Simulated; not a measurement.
## Molecular dynamics of C3H9FOSi

The input (input.yaml):

```yaml
crystal:
  periodic: [false, false, false]
  atoms:
    - { symbol: Si, position_ang: [-0.05037, -0.10731, -0.16755] }
    - { symbol: F, position_ang: [0.154731, -0.280146, 1.449719] }
    - { symbol: O, position_ang: [1.453523, -0.054623, -0.866579] }
    - { symbol: C, position_ang: [2.453823, -1.046199, -0.813297] }
    - { symbol: H, position_ang: [2.123861, -1.995882, -1.275018] }
    - { symbol: H, position_ang: [3.335625, -0.68989, -1.368999] }
    - { symbol: H, position_ang: [2.765477, -1.25875, 0.225328] }
    - { symbol: C, position_ang: [-0.862639, 1.534519, -0.492414] }
    - { symbol: H, position_ang: [-1.852417, 1.586348, -0.01091] }
    - { symbol: H, position_ang: [-0.244403, 2.355354, -0.095885] }
    - { symbol: H, position_ang: [-0.99771, 1.702094, -1.573078] }
    - { symbol: C, position_ang: [-1.038819, -1.590945, -0.729082] }
    - { symbol: H, position_ang: [-2.025073, -1.613595, -0.237548] }
    - { symbol: H, position_ang: [-1.202851, -1.573237, -1.818807] }
    - { symbol: H, position_ang: [-0.521559, -2.531139, -0.47828] }
basis:
  gaussian: { orbitals: def2-SVP }
hamiltonian:
  xc: b3lyp
md:
  timestep: 0.5
  n_steps: 72
  ensemble: nve
  temperature: 400.0
  initial_velocities: maxwell_boltzmann
  seed: 484977
```

Command:

```bash
$ dft run input.yaml --threads 4 --pin off --max-ram 5120MiB --backend cpu --events-out ev --progress --plain --runs-dir out
```

It starts from a relaxed structure.

Output, in part (step lines, the closing report, with atoms numbered from 0):

```
md step     0: t =     0.00 fs  T =   400.0 K  F+E_penalty+E_count = -15894.89840025 eV  E_kin = 0.672152 eV  conserved = -15894.22624826 eV  (25 SCF iters)
md step     1: t =     0.50 fs  T =   391.4 K  F+E_penalty+E_count = -15894.88372895 eV  E_kin = 0.657751 eV  conserved = -15894.22597801 eV  (26 SCF iters)
md step     2: t =     1.00 fs  T =   367.9 K  F+E_penalty+E_count = -15894.84353479 eV  E_kin = 0.618135 eV  conserved = -15894.22540027 eV  (26 SCF iters)
md step     3: t =     1.50 fs  T =   334.4 K  F+E_penalty+E_count = -15894.78670019 eV  E_kin = 0.562001 eV  conserved = -15894.22469929 eV  (27 SCF iters)
md step     4: t =     2.00 fs  T =   297.6 K  F+E_penalty+E_count = -15894.72419302 eV  E_kin = 0.500147 eV  conserved = -15894.22404627 eV  (27 SCF iters)
md step     5: t =     2.50 fs  T =   263.5 K  F+E_penalty+E_count = -15894.66633331 eV  E_kin = 0.442764 eV  conserved = -15894.22356902 eV  (27 SCF iters)
md step     6: t =     3.00 fs  T =   236.5 K  F+E_penalty+E_count = -15894.62071594 eV  E_kin = 0.397376 eV  conserved = -15894.22333997 eV  (27 SCF iters)
md step     7: t =     3.50 fs  T =   218.8 K  F+E_penalty+E_count = -15894.59100991 eV  E_kin = 0.367633 eV  conserved = -15894.22337663 eV  (25 SCF iters)
md step     8: t =     4.00 fs  T =   210.1 K  F+E_penalty+E_count = -15894.57665740 eV  E_kin = 0.353010 eV  conserved = -15894.22364702 eV  (26 SCF iters)
md step     9: t =     4.50 fs  T =   207.9 K  F+E_penalty+E_count = -15894.57339947 eV  E_kin = 0.349324 eV  conserved = -15894.22407568 eV  (26 SCF iters)
md step    10: t =     5.00 fs  T =   208.3 K  F+E_penalty+E_count = -15894.57453055 eV  E_kin = 0.349983 eV  conserved = -15894.22454803 eV  (26 SCF iters)
md step    11: t =     5.50 fs  T =   207.0 K  F+E_penalty+E_count = -15894.57278297 eV  E_kin = 0.347865 eV  conserved = -15894.22491830 eV  (25 SCF iters)
md step    12: t =     6.00 fs  T =   200.9 K  F+E_penalty+E_count = -15894.56266620 eV  E_kin = 0.337632 eV  conserved = -15894.22503388 eV  (25 SCF iters)
md step    13: t =     6.50 fs  T =   189.3 K  F+E_penalty+E_count = -15894.54282434 eV  E_kin = 0.318035 eV  conserved = -15894.22478893 eV  (26 SCF iters)
md step    14: t =     7.00 fs  T =   174.6 K  F+E_penalty+E_count = -15894.51755604 eV  E_kin = 0.293356 eV  conserved = -15894.22420029 eV  (26 SCF iters)
md step    15: t =     7.50 fs  T =   162.4 K  F+E_penalty+E_count = -15894.49636578 eV  E_kin = 0.272903 eV  conserved = -15894.22346280 eV  (26 SCF iters)
md step    16: t =     8.00 fs  T =   159.4 K  F+E_penalty+E_count = -15894.49082490 eV  E_kin = 0.267914 eV  conserved = -15894.22291057 eV  (26 SCF iters)
md step    17: t =     8.50 fs  T =   170.5 K  F+E_penalty+E_count = -15894.50943750 eV  E_kin = 0.286580 eV  conserved = -15894.22285734 eV  (25 SCF iters)
md step    18: t =     9.00 fs  T =   196.1 K  F+E_penalty+E_count = -15894.55293341 eV  E_kin = 0.329533 eV  conserved = -15894.22340067 eV  (25 SCF iters)
md step    19: t =     9.50 fs  T =   231.2 K  F+E_penalty+E_count = -15894.61284498 eV  E_kin = 0.388499 eV  conserved = -15894.22434646 eV  (26 SCF iters)
md step    20: t =    10.00 fs  T =   267.3 K  F+E_penalty+E_count = -15894.67444187 eV  E_kin = 0.449118 eV  conserved = -15894.22532379 eV  (25 SCF iters)
md step    21: t =    10.50 fs  T =   295.4 K  F+E_penalty+E_count = -15894.72235526 eV  E_kin = 0.496364 eV  conserved = -15894.22599108 eV  (25 SCF iters)
md step    22: t =    11.00 fs  T =   309.3 K  F+E_penalty+E_count = -15894.74585791 eV  E_kin = 0.519678 eV  conserved = -15894.22617986 eV  (25 SCF iters)
md step    23: t =    11.50 fs  T =   306.9 K  F+E_penalty+E_count = -15894.74159877 eV  E_kin = 0.515686 eV  conserved = -15894.22591258 eV  (26 SCF iters)
md step    24: t =    12.00 fs  T =   290.5 K  F+E_penalty+E_count = -15894.71340860 eV  E_kin = 0.488071 eV  conserved = -15894.22533792 eV  (25 SCF iters)
md step    25: t =    12.50 fs  T =   265.1 K  F+E_penalty+E_count = -15894.67008375 eV  E_kin = 0.445436 eV  conserved = -15894.22464793 eV  (25 SCF iters)
md step    26: t =    13.00 fs  T =   237.1 K  F+E_penalty+E_count = -15894.62238802 eV  E_kin = 0.398368 eV  conserved = -15894.22401976 eV  (25 SCF iters)
md step    27: t =    13.50 fs  T =   212.2 K  F+E_penalty+E_count = -15894.58022743 eV  E_kin = 0.356646 eV  conserved = -15894.22358190 eV  (25 SCF iters)
md step    28: t =    14.00 fs  T =   194.7 K  F+E_penalty+E_count = -15894.55055065 eV  E_kin = 0.327146 eV  conserved = -15894.22340462 eV  (26 SCF iters)
md step    29: t =    14.50 fs  T =   186.1 K  F+E_penalty+E_count = -15894.53617946 eV  E_kin = 0.312678 eV  conserved = -15894.22350193 eV  (25 SCF iters)
md step    30: t =    15.00 fs  T =   185.5 K  F+E_penalty+E_count = -15894.53556582 eV  E_kin = 0.311727 eV  conserved = -15894.22383903 eV  (25 SCF iters)
md step    31: t =    15.50 fs  T =   189.9 K  F+E_penalty+E_count = -15894.54337951 eV  E_kin = 0.319045 eV  conserved = -15894.22433467 eV  (26 SCF iters)
md step    32: t =    16.00 fs  T =   194.6 K  F+E_penalty+E_count = -15894.55185607 eV  E_kin = 0.326991 eV  conserved = -15894.22486495 eV  (27 SCF iters)
md step    33: t =    16.50 fs  T =   194.9 K  F+E_penalty+E_count = -15894.55284656 eV  E_kin = 0.327580 eV  conserved = -15894.22526688 eV  (26 SCF iters)
md step    34: t =    17.00 fs  T =   187.5 K  F+E_penalty+E_count = -15894.54042856 eV  E_kin = 0.315062 eV  conserved = -15894.22536677 eV  (26 SCF iters)
md step    35: t =    17.50 fs  T =   171.7 K  F+E_penalty+E_count = -15894.51357555 eV  E_kin = 0.288530 eV  conserved = -15894.22504573 eV  (26 SCF iters)
md step    36: t =    18.00 fs  T =   150.9 K  F+E_penalty+E_count = -15894.47784704 eV  E_kin = 0.253515 eV  conserved = -15894.22433187 eV  (26 SCF iters)
md step    37: t =    18.50 fs  T =   131.7 K  F+E_penalty+E_count = -15894.44474537 eV  E_kin = 0.221286 eV  conserved = -15894.22345902 eV  (26 SCF iters)
md step    38: t =    19.00 fs  T =   122.1 K  F+E_penalty+E_count = -15894.42797278 eV  E_kin = 0.205163 eV  conserved = -15894.22280939 eV  (26 SCF iters)
md step    39: t =    19.50 fs  T =   127.9 K  F+E_penalty+E_count = -15894.43757563 eV  E_kin = 0.214856 eV  conserved = -15894.22271928 eV  (24 SCF iters)
md step    40: t =    20.00 fs  T =   149.7 K  F+E_penalty+E_count = -15894.47489421 eV  E_kin = 0.251628 eV  conserved = -15894.22326591 eV  (27 SCF iters)
md step    41: t =    20.50 fs  T =   182.8 K  F+E_penalty+E_count = -15894.53141205 eV  E_kin = 0.307197 eV  conserved = -15894.22421479 eV  (26 SCF iters)
md step    42: t =    21.00 fs  T =   218.5 K  F+E_penalty+E_count = -15894.59227253 eV  E_kin = 0.367101 eV  conserved = -15894.22517141 eV  (25 SCF iters)
md step    43: t =    21.50 fs  T =   247.8 K  F+E_penalty+E_count = -15894.64226872 eV  E_kin = 0.416466 eV  conserved = -15894.22580243 eV  (25 SCF iters)
md step    44: t =    22.00 fs  T =   264.9 K  F+E_penalty+E_count = -15894.67103909 eV  E_kin = 0.445074 eV  conserved = -15894.22596554 eV  (25 SCF iters)
md step    45: t =    22.50 fs  T =   267.6 K  F+E_penalty+E_count = -15894.67544380 eV  E_kin = 0.449737 eV  conserved = -15894.22570656 eV  (26 SCF iters)
md step    46: t =    23.00 fs  T =   258.2 K  F+E_penalty+E_count = -15894.65903856 eV  E_kin = 0.433857 eV  conserved = -15894.22518157 eV  (25 SCF iters)
md step    47: t =    23.50 fs  T =   241.1 K  F+E_penalty+E_count = -15894.62974173 eV  E_kin = 0.405166 eV  conserved = -15894.22457564 eV  (25 SCF iters)
md step    48: t =    24.00 fs  T =   221.9 K  F+E_penalty+E_count = -15894.59694916 eV  E_kin = 0.372902 eV  conserved = -15894.22404701 eV  (25 SCF iters)
md step    49: t =    24.50 fs  T =   205.5 K  F+E_penalty+E_count = -15894.56898943 eV  E_kin = 0.345287 eV  conserved = -15894.22370261 eV  (25 SCF iters)
md step    50: t =    25.00 fs  T =   195.0 K  F+E_penalty+E_count = -15894.55135253 eV  E_kin = 0.327757 eV  conserved = -15894.22359595 eV  (26 SCF iters)
md step    51: t =    25.50 fs  T =   191.7 K  F+E_penalty+E_count = -15894.54578025 eV  E_kin = 0.322048 eV  conserved = -15894.22373262 eV  (25 SCF iters)
md step    52: t =    26.00 fs  T =   194.0 K  F+E_penalty+E_count = -15894.55014641 eV  E_kin = 0.326068 eV  conserved = -15894.22407807 eV  (26 SCF iters)
md step    53: t =    26.50 fs  T =   199.0 K  F+E_penalty+E_count = -15894.55903547 eV  E_kin = 0.334479 eV  conserved = -15894.22455637 eV  (26 SCF iters)
md step    54: t =    27.00 fs  T =   202.3 K  F+E_penalty+E_count = -15894.56501227 eV  E_kin = 0.339965 eV  conserved = -15894.22504725 eV  (26 SCF iters)
md step    55: t =    27.50 fs  T =   199.5 K  F+E_penalty+E_count = -15894.56059263 eV  E_kin = 0.335200 eV  conserved = -15894.22539240 eV  (26 SCF iters)
md step    56: t =    28.00 fs  T =   187.6 K  F+E_penalty+E_count = -15894.54075296 eV  E_kin = 0.315323 eV  conserved = -15894.22543025 eV  (26 SCF iters)
md step    57: t =    28.50 fs  T =   166.8 K  F+E_penalty+E_count = -15894.50538833 eV  E_kin = 0.280322 eV  conserved = -15894.22506680 eV  (26 SCF iters)
md step    58: t =    29.00 fs  T =   140.6 K  F+E_penalty+E_count = -15894.46061876 eV  E_kin = 0.236259 eV  conserved = -15894.22435965 eV  (26 SCF iters)
md step    59: t =    29.50 fs  T =   115.6 K  F+E_penalty+E_count = -15894.41772746 eV  E_kin = 0.194174 eV  conserved = -15894.22355317 eV  (27 SCF iters)
md step    60: t =    30.00 fs  T =    99.0 K  F+E_penalty+E_count = -15894.38933383 eV  E_kin = 0.166342 eV  conserved = -15894.22299181 eV  (27 SCF iters)
md step    61: t =    30.50 fs  T =    95.9 K  F+E_penalty+E_count = -15894.38413740 eV  E_kin = 0.161198 eV  conserved = -15894.22293921 eV  (25 SCF iters)
md step    62: t =    31.00 fs  T =   106.8 K  F+E_penalty+E_count = -15894.40295495 eV  E_kin = 0.179538 eV  conserved = -15894.22341682 eV  (30 SCF iters)
md step    63: t =    31.50 fs  T =   127.5 K  F+E_penalty+E_count = -15894.43838871 eV  E_kin = 0.214191 eV  conserved = -15894.22419739 eV  (30 SCF iters)
md step    64: t =    32.00 fs  T =   150.7 K  F+E_penalty+E_count = -15894.47823049 eV  E_kin = 0.253278 eV  conserved = -15894.22495246 eV  (29 SCF iters)
md step    65: t =    32.50 fs  T =   169.6 K  F+E_penalty+E_count = -15894.51048300 eV  E_kin = 0.285061 eV  conserved = -15894.22542226 eV  (29 SCF iters)
md step    66: t =    33.00 fs  T =   179.7 K  F+E_penalty+E_count = -15894.52742182 eV  E_kin = 0.301913 eV  conserved = -15894.22550835 eV  (30 SCF iters)
md step    67: t =    33.50 fs  T =   179.7 K  F+E_penalty+E_count = -15894.52725771 eV  E_kin = 0.301996 eV  conserved = -15894.22526212 eV  (30 SCF iters)
md step    68: t =    34.00 fs  T =   171.8 K  F+E_penalty+E_count = -15894.51347406 eV  E_kin = 0.288654 eV  conserved = -15894.22481973 eV  (30 SCF iters)
md step    69: t =    34.50 fs  T =   159.8 K  F+E_penalty+E_count = -15894.49278245 eV  E_kin = 0.268450 eV  conserved = -15894.22433221 eV  (30 SCF iters)
md step    70: t =    35.00 fs  T =   148.1 K  F+E_penalty+E_count = -15894.47275914 eV  E_kin = 0.248838 eV  conserved = -15894.22392115 eV  (30 SCF iters)
md step    71: t =    35.50 fs  T =   140.6 K  F+E_penalty+E_count = -15894.45988115 eV  E_kin = 0.236218 eV  conserved = -15894.22366362 eV  (30 SCF iters)
md step    72: t =    36.00 fs  T =   139.6 K  F+E_penalty+E_count = -15894.45823681 eV  E_kin = 0.234639 eV  conserved = -15894.22359743 eV  (26 SCF iters)
Total energy: -15894.45850640 eV, -584.1105764591 hartree
Atom 0 at    -0.101263    -0.078432    -0.162306 Å, force     1.644630    -0.254856    -0.299682 eV/Å
Atom 1 at     0.198528    -0.281192     1.438132 Å, force     0.121752     0.174827    -0.090586 eV/Å
Atom 2 at     1.408215    -0.160016    -1.013942 Å, force    -1.967705     0.977615     0.791086 eV/Å
Atom 3 at     2.427123    -1.047737    -0.707438 Å, force     0.621023    -0.799649     0.654584 eV/Å
Atom 4 at     2.303828    -2.037375    -1.231954 Å, force    -0.073039     0.354437     0.427347 eV/Å
Atom 5 at     3.382843    -0.638192    -1.106610 Å, force    -0.145703    -0.079670     0.425080 eV/Å
Atom 6 at     2.490126    -1.219991     0.426586 Å, force     0.256505     0.036504    -1.273424 eV/Å
Atom 7 at    -0.868526     1.576325    -0.412618 Å, force     0.056296     2.223884    -0.373135 eV/Å
Atom 8 at    -1.675604     1.849518     0.317467 Å, force     0.540838    -0.428345    -0.189147 eV/Å
Atom 9 at    -0.085321     2.428718    -0.348041 Å, force    -0.930748    -1.269561     0.007786 eV/Å
Atom 10 at    -1.351185     1.720137    -1.414675 Å, force     0.368011    -0.332232     0.394250 eV/Å
Atom 11 at    -0.950411    -1.586481    -0.754980 Å, force     1.099426    -1.052170    -0.534037 eV/Å
Atom 12 at    -1.997402    -1.801614    -0.544636 Å, force    -0.276284     0.054060     0.036606 eV/Å
Atom 13 at    -0.740920    -1.521433    -1.854666 Å, force    -0.491514    -0.346827     0.428666 eV/Å
Atom 14 at    -0.298925    -2.443573    -0.369039 Å, force    -0.823488     0.741984    -0.405393 eV/Å
Dipole moment:    -0.200672    -0.025536    -0.186527 e Å
```

All steps were run. The conserved energy stayed within 0.24 meV per atom of its start (net change 0.18 meV per atom), so the integration is sound. A run of 0.036 ps of so small a system gives no equilibrium averages.

The same pairs are bonded in the first frame and the last. Pairs count as bonded within 1.25 times the sum of covalent radii (0.12 Å more for H–H).

Last frame:

```xyz
15
Properties=species:S:1:pos:R:3
Si -0.101 -0.078 -0.162
F 0.199 -0.281 1.438
O 1.408 -0.160 -1.014
C 2.427 -1.048 -0.707
H 2.304 -2.037 -1.232
H 3.383 -0.638 -1.107
H 2.490 -1.220 0.427
C -0.869 1.576 -0.413
H -1.676 1.849 0.318
H -0.085 2.429 -0.348
H -1.351 1.720 -1.415
C -0.950 -1.587 -0.755
H -1.997 -1.802 -0.545
H -0.741 -1.521 -1.855
H -0.299 -2.444 -0.369
```

The run took 2.5 min on 4 threads of Arm Neoverse V2, with other jobs on the host, peak memory 0.34 GiB.
